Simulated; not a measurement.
Results of a calculation; reference values are marked as such.
Es3+, 96 electrons, occupied as [Hg] 5f10.25 6p5.75 (fractional occupations, a model configuration). Level of theory: scalar-relativistic Kohn-Sham, r2SCAN, spin-polarised, spherical densities, finite nucleus; open shells are filled with parallel spins first (spin-orbit coupling, left out, can overturn this in heavy ions); meta-GGA in the generalised Kohn-Sham scheme; Fermi nuclear charge, rms radius 5.85 fm (estimated from 0.836 A^(1/3) + 0.57 fm) (a radial shooting solver on a logarithmic mesh with Libxc functionals).

Local quantities along the radius. ELF = 1/(1 + alpha^2) is the electron localisation function; alpha = (tau - tau_W)/tau_unif compares the Pauli kinetic energy density with that of the uniform gas (summed over spins). tau is taken from the large components.

```
   r/bohr * ELF (the largest magnitude, 1, reaches the edge; | marks zero)
 0.000684 |                                                      *
0.0009123 |                                                      *
 0.001227 |                                                      *
 0.001636 |                                                      *
   0.0022 |                                                      *
 0.002934 |                                                      *
 0.003944 |                                                      *
 0.005261 |                                                     *
 0.007073 |                                                   *
 0.009433 |                                           *
  0.01268 |                           *
  0.01692 |                 *
  0.02274 |                        *
  0.03033 |                                     *
  0.04078 |                                       *
  0.05439 |                          *
  0.07313 |                   *
  0.09754 |                                  *
   0.1311 |                                  *
   0.1749 |                 *
   0.2352 |                               *
   0.3136 |                                     *
   0.4217 |                 *
   0.5624 |                           *
   0.7562 |                                 *
    1.009 |                       *
    1.356 |                           *
    1.808 |                           *
    2.431 |          *
    3.243 |*
     4.36 *
```

On this mesh the ELF has minima near r = 0.017, 0.063, 0.17, 0.49, 1.0 bohr, which separate the shells, and maxima near 0.035 (0.75), 0.11 (0.70), 0.27 (0.70), 0.65 (0.64), 1.6 (0.54).

Cost: the run behind this took 0.42 s on one thread (processor not recorded).
